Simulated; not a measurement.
Start from `[SiH3]CO[SiH3]` and change one element to get `[SiH3]C[Se][SiH3]`.

PBE0-D4/def2-TZVP geometries, multiplicity 1. Each molecule was computed in one conformer, which needn't be the lowest.

Scalar relativity is left out up to krypton. Spin–orbit coupling is left out; it splits and shifts lone-pair levels of the heavy atoms by tenths of an eV.

```json
{"property": "HOMO–LUMO gap (PBE/def2-TZVPP) / eV", "`[SiH3]CO[SiH3]`": "6.00"}
{"property": "HOMO energy (PBE/def2-TZVPP) / eV", "`[SiH3]CO[SiH3]`": "-6.84"}
{"property": "LUMO energy (B3LYP/def2-TZVPP) / eV", "`[SiH3]CO[SiH3]`": "-0.17"}
{"property": "HOMO–LUMO gap (ωB97M-V/def2-TZVPP) / eV", "`[SiH3]CO[SiH3]`": "12.36"}
{"property": "HOMO energy (ωB97M-V/def2-TZVPP) / eV", "`[SiH3]CO[SiH3]`": "-10.67"}
{"property": "HOMO energy (PBE0/def2-TZVPP) / eV", "`[SiH3]CO[SiH3]`": "-8.34"}
```

Task: Give the same properties after the change, and the shifts. (Estimate.)

Result: the program gave:
```json
{"property": "HOMO–LUMO gap (PBE/def2-TZVPP) / eV", "`[SiH3]C[Se][SiH3]`": "4.24", "shift": "-1.76"}
{"property": "HOMO energy (PBE/def2-TZVPP) / eV", "`[SiH3]C[Se][SiH3]`": "-5.53", "shift": "1.31"}
{"property": "LUMO energy (B3LYP/def2-TZVPP) / eV", "`[SiH3]C[Se][SiH3]`": "-0.63", "shift": "-0.46"}
{"property": "HOMO–LUMO gap (ωB97M-V/def2-TZVPP) / eV", "`[SiH3]C[Se][SiH3]`": "10.07", "shift": "-2.29"}
{"property": "HOMO energy (ωB97M-V/def2-TZVPP) / eV", "`[SiH3]C[Se][SiH3]`": "-8.76", "shift": "1.91"}
{"property": "HOMO energy (PBE0/def2-TZVPP) / eV", "`[SiH3]C[Se][SiH3]`": "-6.63", "shift": "1.71"}
```

With PBE0 the HOMO rises by 1.71 eV and the LUMO falls by 0.47 eV, so the gap narrows by about 2.18 eV. PBE moves the HOMO by 1.31 eV and ωB97M-V by 1.91 eV.

Positive LUMOs are unbound, so they and the gaps depend on the basis.

B3LYP here is the variant with VWN-RPA as its local correlation; programs differ in this.

Wall times of runs on species here (12 atoms): PBE0-D4/def2-TZVPP single point (2 runs), 2.5 to 4.4 s each; B97M-V/def2-TZVPP single point, 8 s; wB97M-V/def2-TZVPP single point (2 runs), 10 to 14 s each; PBE0-D4/def2-TZVP relaxation (2 runs), 16 to 26 s each; PBE0-D4/def2-TZVP vibrational analysis, 1.8 min. They ran on 4 threads of AMD EPYC 7B13 or Arm Neoverse V2. The hosts were shared with other jobs. The program was a development build.
